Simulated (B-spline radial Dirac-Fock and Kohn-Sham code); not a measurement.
# Internal conversion coefficients of Sg at 1800 keV

Z = 106 (seaborgium), transition energy 1800 keV. Method: a Dirac-Hartree-Slater potential of the neutral atom with a Latter tail (no hole, which puts coefficients of high multipoles low close above an edge), finite nucleus with surface currents. Computed with an atomic code on a B-spline grid. Subshells that would emit electrons below 1 keV are left out, and so is internal pair formation.

```
subshell  electron energy (keV)        E1        E5        M2        M3        M4
       K                1634.29   0.00200    0.0334    0.0433    0.0631    0.0868
      L1                1767.11  0.000332   0.00962   0.00925    0.0148    0.0227
      L2                1768.00  4.65e-05   0.00847   0.00185   0.00365   0.00673
      L3                1776.04  1.10e-05  0.000383  4.86e-05  0.000244  0.000882
      M1                1791.30  7.92e-05   0.00254   0.00230   0.00376   0.00587
      M2                1791.74  1.27e-05   0.00246  0.000520   0.00104   0.00193
      M3                1793.66  3.23e-06  0.000121  1.49e-05  7.73e-05  0.000284
      M4                1794.36  2.16e-08  6.87e-06  2.17e-07  1.52e-06  6.53e-06
      M5                1794.71  4.80e-08  7.18e-07  6.39e-08  1.14e-07  5.48e-07
      N1                1797.59  2.27e-05  0.000748  0.000667   0.00109   0.00172
      N2                1797.80  3.66e-06  0.000722  0.000151  0.000303  0.000566
      N3                1798.34  9.47e-07  3.63e-05  4.40e-06  2.31e-05  8.54e-05
      N4                1798.67  7.47e-09  2.41e-06  7.57e-08  5.32e-07  2.29e-06
      N5                1798.76  1.65e-08  2.51e-07  2.20e-08  3.93e-08  1.93e-07
      N6                1799.20  1.19e-11  5.70e-10  2.13e-11  6.96e-11  5.38e-10
      N7                1799.23  5.41e-11  3.37e-10  6.57e-11  9.26e-11  1.49e-10
   total                          0.00253    0.0590    0.0584    0.0886     0.128
```

Question: For a pure M3 transition, what fraction of decays emits a photon?

Answer: 1/(1 + α) = 0.919 with the total α = 0.0886; the total includes the outer subshells that are not listed, and pair formation is not counted.
